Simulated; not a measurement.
Isoelectronic series with 13 electrons, each ion in its NIST ground configuration. Method: scalar-relativistic Kohn-Sham, r2SCAN, spin-polarised, spherical densities, finite nucleus; open shells are filled with parallel spins first (spin-orbit coupling, left out, can overturn this in heavy ions); meta-GGA in the generalised Kohn-Sham scheme; Fermi nuclear charge, rms radius of each element as measured or else 0.836 A^(1/3) + 0.57 fm; computed with a radial shooting solver on a logarithmic mesh with Libxc functionals. Total energies (hartree) and mean radii <r> (bohr) (* marks an orbital that is empty in some or all of the ions):

ion	configuration	E (hartree)	3p down*	3p up	3s down	3s up	2p down
Al	[Ne] 3s2 3p1	-242.79133	3.241	3.367	2.548	2.591	0.6020
Ar5+	[Ne] 3s2 3p1	-521.35883	1.287	1.282	1.226	1.222	0.3734
V10+	[Ne] 3s2 3p1	-910.65795	0.8341	0.8313	0.8283	0.8256	0.2707
Ni15+	[Ne] 3s2 3p1	-1411.95961	0.6201	0.6183	0.6274	0.6256	0.2122
As20+	[Ne] 3s2 3p1	-2027.13658	0.4938	0.4927	0.5048	0.5035	0.1743
Sr25+	[Ne] 3s2 3p1	-2758.57235	0.4102	0.4094	0.4217	0.4207	0.1477
Tc30+	[Ne] 3s2 3p1	-3609.17988	0.3504	0.3499	0.3614	0.3607	0.1279
Cd35+	[Ne] 3s2 3p1	-4582.46016	0.3056	0.3052	0.3156	0.3150	0.1127
I40+	[Ne] 3s2 3p1	-5682.57998	0.2707	0.2703	0.2794	0.2790	0.1006
Ce45+	[Ne] 3s2 3p1	-6914.4626	0.2426	0.2423	0.2501	0.2498	0.09065
Eu50+	[Ne] 3s2 3p1	-8283.8876	0.2195	0.2193	0.2258	0.2255	0.08239
Er55+	[Ne] 3s2 3p1	-9797.7436	0.2002	0.2001	0.2053	0.2051	0.07540
Ta60+	[Ne] 3s2 3p1	-11464.1515	0.1838	0.1837	0.1876	0.1875	0.06939
Pt65+	[Ne] 3s2 3p1	-13292.7791	0.1697	0.1696	0.1722	0.1721	0.06417
Bi70+	[Ne] 3s2 3p1	-15295.1526	0.1574	0.1573	0.1587	0.1586	0.05959
Ra75+	[Ne] 3s2 3p1	-17484.9196	0.1465	0.1464	0.1466	0.1465	0.05552

Run times: 16 timed runs behind this needed 0.11 to 0.16 s of wall time each (median 0.11 s), on one thread (processor not recorded).
